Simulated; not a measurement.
The numbers below are computed, except where a source is named.
The fermium ion Fm48+, 52 electrons, occupied as [Kr] 4d10 4f6. Level of theory: scalar-relativistic Kohn-Sham, SCAN, spin-polarised, spherical densities, finite nucleus; open shells are filled with parallel spins first (spin-orbit coupling, left out, can overturn this in heavy ions); meta-GGA in the generalised Kohn-Sham scheme; Fermi nuclear charge, rms radius 5.89 fm (estimated from 0.836 A^(1/3) + 0.57 fm) (a radial shooting solver on a logarithmic mesh with Libxc functionals).

Radial electron density D(r) = 4 pi r^2 rho(r):

r (bohr)   D(r) (e/bohr)  spin D(r)
0.0005009          14.66  -0.000265
0.0005693          17.29  -0.000312
0.000647           20.35  -0.000366
0.0007354          23.88  -0.000427
0.0008291          27.67  -0.000493
0.0009424          32.28  -0.000572
0.001071           37.53  -0.000661
0.001217           43.45  -0.000760
0.001384           50.09  -0.000869
0.001572           57.46  -0.000988
0.001787           65.56   -0.00112
0.002015           73.77   -0.00124
0.00229            83.09   -0.00138
0.002603           92.87   -0.00153
0.002958           102.9   -0.00167
0.003362           112.9   -0.00181
0.003821           122.4   -0.00194
0.004343           131.2   -0.00207
0.004897           138.2   -0.00219
0.005566           144.0   -0.00232
0.006326           147.6   -0.00248
0.00719            148.8   -0.00269
0.008171           147.5   -0.00302
0.009287           144.1   -0.00353
0.01056            139.1   -0.00431
0.0119             134.2   -0.00537
0.01353            130.0   -0.00691
0.01537            128.7   -0.00893
0.01747            131.7    -0.0114
0.01986            139.8    -0.0140
0.02257            152.9    -0.0164
0.02565            169.1    -0.0176
0.02892            184.2    -0.0164
0.03287            196.6    -0.0105
0.03736            201.4    0.00398
0.04246            197.0     0.0345
0.04826            185.0     0.0956
0.05485            170.6      0.215
0.06234            160.6      0.441
0.07029            160.1      0.824
0.07989            169.6       1.53
0.0908             183.7       2.73
0.1032             191.8       4.62
0.1173             184.8       7.37
0.1333             161.6       11.0
0.1515             131.5       15.4
0.1708             109.6       19.6
0.1942             101.7       23.5
0.2207             107.4       25.6
0.2508             114.6       25.3
0.285              110.1       22.3
0.324              90.14       17.3
0.3682             61.31       11.6
0.4151             35.60       6.91
0.4718             16.17       3.35
0.5363             5.809       1.33
0.6095             1.613      0.418
0.6927            0.3373      0.101
0.7873           0.05149     0.0181
0.8948          0.005536    0.00231
1.009          0.0004800   0.000234

D(r) has 4 maxima, at r = 0.00719, 0.0374, 0.105, 0.259 bohr, and minima at 0.0151, 0.0665, 0.194 bohr, inside which lie 1.82, 10.76, 30.07 electrons.

Timing: the run behind this took 0.22 s (wall time) on one thread (processor not recorded).
